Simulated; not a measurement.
Reactions of CH7AlSiTe, SMILES `[CH3][AlH][Te][SiH3]`.

Isolated molecules relaxed with PBE0-D4/def2-TZVP; ΔE leaves out vibrations. CCSD(T)/CBS adds triple-zeta CCSD(T) − MP2 to the extrapolated MP2 energy (def2 sets, frozen cores). This one scheme is used for every species. Functionals use def2-TZVPP. def2 core potentials past Kr. For Ge, Te outer-core shells are correlated without core-valence functions, which leaves a few kJ/mol of doubt a bond. Scalar relativity is left out up to krypton. One conformer a species, not always the lowest.

```tsv
reaction	PBE0-D4 (kJ/mol)
`[CH3][AlH][Te][SiH3]` + acetylene → `C#[C][AlH][CH3]` + `[SiH3][TeH]`	71
`[CH3][AlH][Te][SiH3]` + `CBN[SiH3]` → `CBN([SiH3])[SiH3]` + `[CH3][AlH][TeH]`	34
`[CH3][AlH][Te][SiH3]` + `N=[C]1[CH2][GeH2]1` → `[SiH3]/N=[C]1/[CH2][GeH2]1` + `[CH3][AlH][TeH]`	18
`[CH3][AlH][Te][SiH3]` + NH₃ → `N[SiH3]` + `[CH3][AlH][TeH]`	29
`[CH3][AlH][Te][SiH3]` + H₂O → `[CH3][AlH][OH]` + `[SiH3][TeH]`	-1
`[CH3][AlH][Te][SiH3]` + `NB(F)F` → `FB(F)N[SiH3]` + `[CH3][AlH][TeH]`	30
`[CH3][AlH][Te][SiH3]` + `CBN` → `CB[NH][AlH][CH3]` + `[SiH3][TeH]`	61
`[CH3][AlH][Te][SiH3]` + `C1CC1` → `[CH3][AlH][CH]1CC1` + `[SiH3][TeH]`	134
`[CH3][AlH][Te][SiH3]` + `C[NH][AlH][OH]` → `C[NH][AlH][O][SiH3]` + `[CH3][AlH][TeH]`	-39
`[CH3][AlH][Te][SiH3]` + `OBO` → `OB(O)[Te][SiH3]` + `[CH3][AlH2]`	98
```

Task: Give the CCSD(T)/CBS values in the same order. (Best estimate.)

Result: Computed: 69, 27, 13, 24, -6, 21, 54, 131, -48, 100 kJ/mol.

Largest T1 diagnostic: 0.014, for `[SiH3]/N=[C]1/[CH2][GeH2]1`.

Wall times of runs on species here (3 to 15 atoms): PBE0-D4/def2-TZVPP single point (24 runs), 0.2 to 9.5 s each on 2 to 4 threads, plus one NVIDIA H100 GPU for one of the runs; PBE0-D4/def2-TZVP vibrational analysis (19 runs), 0.8 s to 3.5 min each on 2 to 4 threads, plus one NVIDIA H100 GPU for one of the runs. They ran on various AMD EPYC, Arm Neoverse and Intel Xeon processors (where recorded). Some hosts and some GPUs were shared, and the program was a development build.
